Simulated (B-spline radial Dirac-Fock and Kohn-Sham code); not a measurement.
# Th⁺: non-radiative channels of the N3 vacancy

System: the Th⁺ ion in the configuration [Rn] 6d1 7s2.

The computed values come from an atomic code on a B-spline grid: one-electron (LDA, Dirac) transition rates at Dirac-Fock energies. Kinetic energies are configuration averages from the vacuum level; the two-hole energies are estimated from single-hole states.

```tsv
transition	kinetic energy (eV)	width (meV)	share (%)
N3-N5O2	15.27	1210	12.7
N3-N4O3	25.67	503	5.3
N3-N5O3	63.55	1380	14.4
N3-N4O4	123.4	172	1.8
N3-N4O5	130.2	268	2.8
N3-N5O4	160.5	1170	12.3
N3-N5O5	168.2	1410	14.8
N3-N5P1	216.7	221	2.3
N3-N5P2	238.3	202	2.1
N3-N5P3	247.6	212	2.2
N3-N7O1	297.6	188	2.0
N3-N7O2	361.0	155	1.6
N3-N6O3	399.9	508	5.3
N3-N7O3	409.2	619	6.5
N3-N7O5	513.8	105	1.1
N3-O3O5	663.3	105	1.1
```

Coster-Kronig rates are the weakest part of this model and often come out 1.5 to 2.5 times too large. The listed channels hold 88 % of the non-radiative rate. Summed by principal shells, of 9.57 eV in all: NNO 82.9 %, NNP 10.5 %, NOO 4.1 %, NNN 1.0 %, NOP 0.8 %, NNQ 0.6 %.
